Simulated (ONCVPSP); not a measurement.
**Pseudopotential generation for Yb: ONCV, PBE, fully relativistic.**

Input for ONCVPSP 4.0.1:

```
# ATOM AND REFERENCE CONFIGURATION
# atsym  z   nc   nv     iexc    psfile
  Yb 70.00   10    3        4      upf
#
#   n    l    f
    1    0    2.00
    2    0    2.00
    2    1    6.00
    3    0    2.00
    3    1    6.00
    3    2   10.00
    4    0    2.00
    4    1    6.00
    4    2   10.00
    4    3   14.00
    5    0    2.00
    5    1    6.00
    6    0    2.00
#
# PSEUDOPOTENTIAL AND OPTIMIZATION
# lmax
    2
#
#   l,   rc,      ep,       ncon, nbas, qcut
    0    1.95    0.00    5    8    7.00
    1    1.40    0.00    4    6    5.10
    2    1.85    0.11    5    9    4.80
#
# LOCAL POTENTIAL
# lloc, lpopt,  rc(5),   dvloc0
    4    5    1.10    6.00
#
# VANDERBILT-KLEINMAN-BYLANDER PROJECTORs
# l, nproj, debl
    0    2    1.10
    1    2    0.40
    2    2    2.10
#
# MODEL CORE CHARGE
# icmod, fcfact, rcfact
    0    0.00    0.00
#
# LOG DERIVATIVE ANALYSIS
# epsh1, epsh2, depsh
   -4.00    5.00    0.02
#
# OUTPUT GRID
# rlmax, drl
    6.00    0.01
#
# TEST CONFIGURATIONS
# ncnf
    4
# nvcnf
#   n    l    f
    3
    5    0    2.00
    5    1    6.00
    6    0    1.00
#
    3
    5    0    2.00
    5    1    6.00
    6    0    0.00
#
    3
    5    0    2.00
    5    1    6.00
    6    0    1.50
#
    4
    5    0    2.00
    5    1    6.00
    6    0    0.00
    6    1    2.00
#
```

Command:

```bash
oncvpspr.x < Yb.dat > Yb.out
```

The program printed (shortened: citation, most of the input echo, consistency checks and plot data are left out):

```
ONCVPSP  (Optimized Norm-Conservinng Vanderbilt PSeudopotential)
relativistic version 4.0.1

test_data: must have ncon+3 <= nbas <= ncon+5, l=   1
 for nproj=2
ERROR: test_data found   1 ERROR; stopping
```

The run stopped because the input breaks a rule of the program on the basis size: nbas must lie between ncon + 3 and ncon + 5.

The run took about 0.01 s on one core of a shared server CPU.
